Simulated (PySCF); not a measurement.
Geometry:
```tsv
atom	x (Å)	y (Å)	z (Å)
C1	3.616	0.596	0.563
N2	2.906	0.183	-0.611
C3	1.669	-0.023	-0.627
C4	0.667	0.102	0.499
C5	-0.652	-0.511	0.126
C6	-0.687	-2.014	0.123
C7	-1.695	0.226	-0.205
C8	-3.115	0.005	-0.659
Si9	-2.588	1.822	-0.482
H10	4.293	1.397	0.266
H11	2.988	0.940	1.391
H12	4.226	-0.244	0.901
H13	1.257	-0.321	-1.587
H14	1.069	-0.384	1.393
H15	0.531	1.166	0.718
H16	-0.533	-2.396	1.133
H17	0.109	-2.410	-0.507
H18	-1.645	-2.373	-0.243
H19	-3.784	-0.452	0.061
H20	-3.234	-0.445	-1.638
H21	-3.078	2.560	0.671
H22	-2.334	2.594	-1.686
```

[PySCF 2.14.0 with density-fitted response routines: NMR shieldings at PBE0/pcSseg-1/GIAO; coordinates at the GFN2-xTB level; isolated molecule; non-relativistic Hamiltonian; one computed conformer; equivalent nuclei averaged]

Question: Predict the 2D correlation tables (HSQC, COSY, HMBC).

Answer: 

HSQC (one-bond C–H):
```csv
δH,δC
7.43 (H13),168.6 (C3)
3.62 (H10/H11/H12),41.6 (C1)
3.13 (H14/H15),44.6 (C4)
2.14 (H16/H17/H18),24.8 (C6)
1.19 (H19/H20),0.5 (C8)
```

COSY cross peaks (H two or three bonds apart, from the bond graph; peaks can be absent where the dihedral angle is near 90°):
```csv
δH,δH
7.43 (H13),3.13 (H14/H15)
3.26 (H21/H22),1.19 (H19/H20)
```

HMBC (two and three bonds, from the bond graph):
```csv
δH,δC
7.43 (H13),"153.7 (C5), 44.6 (C4), 41.6 (C1)"
3.62 (H10/H11/H12),168.6 (C3)
3.26 (H21/H22),"153.7 (C5), 130.3 (C7), 0.5 (C8)"
3.13 (H14/H15),"168.6 (C3), 153.7 (C5), 130.3 (C7), 24.8 (C6)"
2.14 (H16/H17/H18),"153.7 (C5), 130.3 (C7), 44.6 (C4)"
1.19 (H19/H20),"153.7 (C5), 130.3 (C7)"
```

Chemical shifts δ = σref − σ; 1H, 13C against TMS, all at this level.

Short H···H contacts in this conformer between protons four or more bonds apart (candidates for NOE cross peaks, intensity ∝ r⁻⁶): H11···H14 2.33 Å, H14···H16 2.59 Å, H13···H17 2.62 Å.

Shifts are as computed. Against solution values, carbons near 30 ppm lie about +3 ppm off and those near 130 ppm about +5 ppm. Of 1309 compounds with measured shifts, 239 miss one by over three times the rms of a fit or turn the order of signals round; such compounds aren't used in these exercises.

The PBE0/pcSseg-1 NMR shielding run behind this (22 atoms in its input) took 1.7 min of wall time on one thread of Arm Neoverse N1, with a peak memory of 1.1 GiB. The host was shared with other jobs, which can slow a run.
